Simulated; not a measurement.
One start relaxed at several levels (unnamed code in 6-31G; no orbitals frozen; the program runs restricted): H2Li2, start arrangement: rhombus, atoms in the order Li-H-Li-H.

```xyz
4

Li     0.0000     0.9004     0.0000
H      1.5668     0.0000     0.0000
Li     0.0000    -0.9004     0.0000
H     -1.5668     0.0000     0.0000
```
Charge 0, spin multiplicity 1.

FCI started from a stationary point reached with CCSD(T)/6-31G. Bonds are judged by distance (1.2 times the sum of covalent radii, 1.32 for bridging hydrogen, 1.5 where pieces are held stiffly; atoms across a flat four-ring of two O, N, S or halogen bridges, and doubly bridged s-block atoms, are not joined).

| level | first stationary point | lowering from it (kcal/mol) | final structure | point group | Li–H bonds (Å) | lowest mode (cm⁻¹) | rough cost (core-s, shared machine) |
|---|---|---|---|---|---|---|---|
| HF | minimum | 0.0 | network as at the start; planar, 4 bonds (2 H with 2 neighbours, 2 Li with 2 neighbours) | D2h | 1.822 | 515 | 5 |
| r2SCAN | minimum | 0.0 | network as at the start; planar, 4 bonds (2 H with 2 neighbours, 2 Li with 2 neighbours) | D2h | 1.813 | 512 | 10 |
| MP2 | minimum | 0.0 | network as at the start; planar, 4 bonds (2 H with 2 neighbours, 2 Li with 2 neighbours) | D2h | 1.830 | 508 | 6 |
| CCSD(T) | minimum | 0.0 | network as at the start; planar, 4 bonds (2 H with 2 neighbours, 2 Li with 2 neighbours) | D2h | 1.842 | 501 | 10 |
| FCI | minimum | 0.0 | network as at the start; planar, 4 bonds (2 H with 2 neighbours, 2 Li with 2 neighbours) | D2h | 1.842 | 501 | 3000 (from a pre-relaxed start) |

FCI: Full CI is exact only within this basis, and gives the lowest state of the symmetry of its starting determinant.
